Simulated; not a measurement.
Results at the PBE0-D4/def2-TZVP geometry: HOMO energy (PBE0/def2-TZVPP) -7.43 eV; HOMO energy (ωB97M-V/def2-TZVPP) -9.64 eV; LUMO energy (ωB97M-V/def2-TZVPP) 1.62 eV.

Each molecule was computed in one conformer, which needn't be the lowest.

(1) Which molecule gave them?
A. `COB(S)O[SiH3]`
B. `CN(C)BF`
C. `CB(Cl)Br`
D. `CB(N)Cl`

Answers

(1) A. The others give `CB(N)Cl`: -8.22, -10.53, 1.99; `CB(Cl)Br`: -8.38, -10.61, 0.69; `CN(C)BF`: -7.32, -9.62, 2.38.

Wall-clock times of runs on species here: PBE0-D4/def2-TZVP vibrational analysis (3 runs), 86 s to 3.1 min each. They ran on 2 to 4 threads of AMD EPYC 7R13 or Intel Xeon 6975P-C (where recorded). Some shared hosts; development build.
